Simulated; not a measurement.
Ra LXV, 24 electrons, occupied as [Ar] 3d6.

All-electron calculation, non-relativistic Kohn-Sham, LB94 model potential, spin-polarised, spherical densities, point nucleus; open shells are filled with parallel spins first (spin-orbit coupling, left out, can overturn this in heavy ions); relativity is left out, which matters for an element this heavy. Program: a radial shooting solver on a logarithmic mesh with Libxc functionals.

Energy parts (eV):
| part | energy |
|---|---|
| kinetic | 519804.30 |
| electron-nucleus | -1101526.95 |
| Hartree | 68639.22 |
(The LB94 potential has no energy functional, so no total or exchange-correlation energy is given.)

Orbitals (lengths in bohr, moments of r in powers of bohr; <r^-3> diverges for s and p1/2; r(max) is where P^2 peaks):
| orbital | occ. | eigenvalue (eV) | <1/r> | <r^4> | r(max) | <r^-3> |
|---|---|---|---|---|---|---|
| 1s up | 1 | -96234.67 | 87.49 | 3.905e-07 | 0.01141 | - |
| 1s down | 1 | -96235.64 | 87.49 | 3.906e-07 | 0.01141 | - |
| 2s up | 1 | -20108.21 | 20.81 | 0.00005994 | 0.06165 | - |
| 2s down | 1 | -20103.39 | 20.83 | 0.00005972 | 0.06163 | - |
| 2p up | 3 | -19607.61 | 20.84 | 0.00003712 | 0.04771 | 24800 |
| 2p down | 3 | -19606.42 | 20.86 | 0.00003698 | 0.04771 | 24820 |
| 3s up | 1 | -7831.066 | 8.514 | 0.001661 | 0.1634 | - |
| 3s down | 1 | -7806.384 | 8.494 | 0.001670 | 0.1635 | - |
| 3p up | 3 | -7609.729 | 8.482 | 0.001414 | 0.1528 | 6105 |
| 3p down | 3 | -7583.184 | 8.467 | 0.001422 | 0.1529 | 6080 |
| 3d up | 5 | -7225.359 | 8.405 | 0.0008598 | 0.1181 | 1114 |
| 3d down | 1 | -7198.874 | 8.408 | 0.0008630 | 0.1179 | 1117 |

The highest occupied level is 3d down at -7198.9 eV. The density falls to 0.001 e/bohr^3 at r = 0.53 bohr. For comparison, the ionisation energy in NIST's Atomic Spectra Database is 7222 eV (theoretical). In exact Kohn-Sham theory the highest level is minus the ionisation energy, but local and semilocal functionals leave it too shallow, through self-interaction and a potential that decays too fast; potentials with the right tail come closer. Spin moment in Bohr magnetons: 4.

Run time: the run behind this took 0.18 s of wall time on one thread (processor not recorded).
